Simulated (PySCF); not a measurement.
Zero-point energy (kcal/mol) of eight silicon and germanium compounds: PBE-D3(BJ) beside B3LYP-D3(BJ), computed with PySCF for isolated molecules in the bases named; differences from unrounded values. The eight are the first of their class met in an unordered collection, after screening for sound electronic states; none was chosen by its value. Each level has its own optimised geometry.

```json
[
 {"molecule": "Si(H)3(Me) (CH6Si), SMILES C[SiH3]", "basis": "def2-TZVP", "B3LYP-D3(BJ)": "38.20"},
 {"molecule": "Si(H)(SeH)3 (H₄Se₃Si), SMILES [SeH][SiH]([SeH])[SeH]", "basis": "def2-SVP", "B3LYP-D3(BJ)": "21.42"},
 {"molecule": "CH₈ClN₃Si, SMILES NC[Si](N)(N)Cl", "basis": "def2-SVP", "B3LYP-D3(BJ)": "68.41"},
 {"molecule": "Si(Me)2(OH)(SH) (C₂H₈OSSi), SMILES C[Si](C)(O)S", "basis": "def2-SVP", "B3LYP-D3(BJ)": "61.11"},
 {"molecule": "C₃H₄Cl₂OSi, SMILES CO[Si](Cl)(C#C)Cl", "basis": "def2-SVP", "B3LYP-D3(BJ)": "41.32"},
 {"molecule": "C₂H₉BO₂Si, SMILES C[SiH2]CB(O)O", "basis": "def2-SVP", "B3LYP-D3(BJ)": "72.45"},
 {"molecule": "Si(Cl)(Br)(OH)(OMe) (CH4BrClO2Si), SMILES CO[Si](O)(Cl)Br", "basis": "def2-SVP", "B3LYP-D3(BJ)": "37.66"},
 {"molecule": "C₃H₈O₂Si, SMILES [Si@@H]1(CO[C@@H]1C)O", "basis": "def2-SVP", "B3LYP-D3(BJ)": "68.28"}
]
```

Q: Estimate the PBE-D3(BJ) values and say how PBE-D3(BJ) differs from B3LYP-D3(BJ) over the set. (An estimate is asked for; the answer gives what the named calculation found.)

A: 
```json
[
 {"molecule": "Si(H)3(Me) (CH6Si), SMILES C[SiH3]", "PBE-D3(BJ)": "37.12", "difference": "-1.08"},
 {"molecule": "Si(H)(SeH)3 (H₄Se₃Si), SMILES [SeH][SiH]([SeH])[SeH]", "PBE-D3(BJ)": "20.81", "difference": "-0.61"},
 {"molecule": "CH₈ClN₃Si, SMILES NC[Si](N)(N)Cl", "PBE-D3(BJ)": "66.81", "difference": "-1.61"},
 {"molecule": "Si(Me)2(OH)(SH) (C₂H₈OSSi), SMILES C[Si](C)(O)S", "PBE-D3(BJ)": "59.60", "difference": "-1.51"},
 {"molecule": "C₃H₄Cl₂OSi, SMILES CO[Si](Cl)(C#C)Cl", "PBE-D3(BJ)": "40.11", "difference": "-1.21"},
 {"molecule": "C₂H₉BO₂Si, SMILES C[SiH2]CB(O)O", "PBE-D3(BJ)": "70.53", "difference": "-1.93"},
 {"molecule": "Si(Cl)(Br)(OH)(OMe) (CH4BrClO2Si), SMILES CO[Si](O)(Cl)Br", "PBE-D3(BJ)": "36.61", "difference": "-1.05"},
 {"molecule": "C₃H₈O₂Si, SMILES [Si@@H]1(CO[C@@H]1C)O", "PBE-D3(BJ)": "66.46", "difference": "-1.83"}
]
```
PBE-D3(BJ) lies below B3LYP-D3(BJ) in 8 and above it in 0 of the eight; the mean signed difference is -1.35 and the largest -1.93 kcal/mol.
